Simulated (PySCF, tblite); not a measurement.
Isomers of C7H13NSi. Computed with GFN2-xTB (tblite): harmonic, unscaled wavenumbers at the GFN2-xTB geometry, gas phase. This tight-binding method is rough: wavenumbers can miss measured ones by several per cent, in bad cases by 10 to 20. Modes of hydrogen on silicon can be 10 to 20 % off. One conformer each.

Electronic energies: PBE0/pcSseg-1 single points on the GFN2-xTB geometries (PySCF, gas phase).

```json
{"SMILES": "N#C[C@@H]([SiH3])CC1CCC1", "electronic energy, lowest = 0 (kJ/mol)": "152.6"}
{"SMILES": "C#CCC(C)(C)[SiH2]N=C", "electronic energy, lowest = 0 (kJ/mol)": "259.8"}
{"SMILES": "C#C[SiH2]N(C)CCC=C", "electronic energy, lowest = 0 (kJ/mol)": "254.4"}
{"SMILES": "C/N=C\\C/C(C)=C1/C[SiH2]1", "electronic energy, lowest = 0 (kJ/mol)": "288.7"}
{"SMILES": "C=C([SiH2]/N=C\\C)C1CC1", "electronic energy, lowest = 0 (kJ/mol)": "188.8"}
{"SMILES": "CC#C[C@@H]1C[Si@@H]1N(C)C", "electronic energy, lowest = 0 (kJ/mol)": "272.0"}
{"SMILES": "CCc1cc(C)n([SiH3])c1", "electronic energy, lowest = 0 (kJ/mol)": "0.0"}
{"SMILES": "C=C1CC/C1=C/C[SiH2]N", "electronic energy, lowest = 0 (kJ/mol)": "133.7"}
```

Question: How do GFN2-xTB zero-point energies change the relative energies?

Answer: 
| SMILES | ZPE (kJ/mol) | of it from modes above 1550 cm⁻¹ | electronic (kJ/mol) | with ZPE, lowest = 0 (kJ/mol) | lowest mode (cm⁻¹) | rings |
| --- | --- | --- | --- | --- | --- | --- |
| CCc1cc(C)n([SiH3])c1 | 466.4 | 241.4 | 0.0 | 0.0 | 36 | 1 |
| C=C1CC/C1=C/C[SiH2]N | 466.1 | 251.7 | 133.7 | 133.3 | 48 | 1 |
| N#C[C@@H]([SiH3])CC1CCC1 | 468.2 | 234.0 | 152.6 | 154.3 | 43 | 1 |
| C=C([SiH2]/N=C\C)C1CC1 | 465.4 | 247.4 | 188.8 | 187.8 | 22 | 1 |
| C#C[SiH2]N(C)CCC=C | 462.3 | 249.4 | 254.4 | 250.3 | 31 | 0 |
| C#CCC(C)(C)[SiH2]N=C | 459.7 | 249.8 | 259.8 | 253.0 | 42 | 0 |
| CC#C[C@@H]1C[Si@@H]1N(C)C | 469.2 | 242.6 | 272.0 | 274.8 | 15 | 1 |
| C/N=C\C/C(C)=C1/C[SiH2]1 | 462.0 | 245.9 | 288.7 | 284.3 | 8 | 1 |

The zero-point energies span 9.5 kJ/mol, from `C#CCC(C)(C)[SiH2]N=C` to `CC#C[C@@H]1C[Si@@H]1N(C)C`. The order is unchanged.

Question: And how do the electronic energies of GFN2-xTB itself compare?

Answer: `CCc1cc(C)n([SiH3])c1` 0.0; `C=C1CC/C1=C/C[SiH2]N` 233.9; `N#C[C@@H]([SiH3])CC1CCC1` 223.0; `C=C([SiH2]/N=C\C)C1CC1` 262.1; `C#C[SiH2]N(C)CCC=C` 333.1; `C#CCC(C)(C)[SiH2]N=C` 334.1; `CC#C[C@@H]1C[Si@@H]1N(C)C` 365.0; `C/N=C\C/C(C)=C1/C[SiH2]1` 385.4 kJ/mol, lowest = 0. Against the energies above, taken from the same isomer `CCc1cc(C)n([SiH3])c1`, the largest difference is 100.2 kJ/mol.

Question: What do entropy and thermal enthalpy add at 298.15 K and 1 bar (rigid rotor, harmonic oscillator, one conformer each)?

Answer: 
```tsv
SMILES	point group	symmetry number	S (J/(mol K))	H − H(0) (kJ/mol)	ZPE + H − H(0) − TS (kJ/mol)
CCc1cc(C)n([SiH3])c1	C1	1	437.8	32.14	368.1
C=C1CC/C1=C/C[SiH2]N	C1	1	437.3	32.29	368.0
N#C[C@@H]([SiH3])CC1CCC1	C1	1	436.6	31.35	369.3
C#C[SiH2]N(C)CCC=C	C1	1	472.2	35.41	356.9
C#CCC(C)(C)[SiH2]N=C	C1	1	456.7	35.55	359.0
```

Not tabulated: `C=C([SiH2]/N=C\C)C1CC1` (lowest mode only 22 cm⁻¹); `CC#C[C@@H]1C[Si@@H]1N(C)C` (lowest mode only 15 cm⁻¹); `C/N=C\C/C(C)=C1/C[SiH2]1` (lowest mode only 8 cm⁻¹).

Wall times with 22 atoms in the input: PBE0/pcSseg-1 NMR shielding in PySCF (8 runs), 1.7 to 2.6 min each. They ran on one thread of Arm Neoverse N1 or Intel Xeon at 2.5 GHz. The times give a sense of scale. The hosts were shared, so the times are rough.
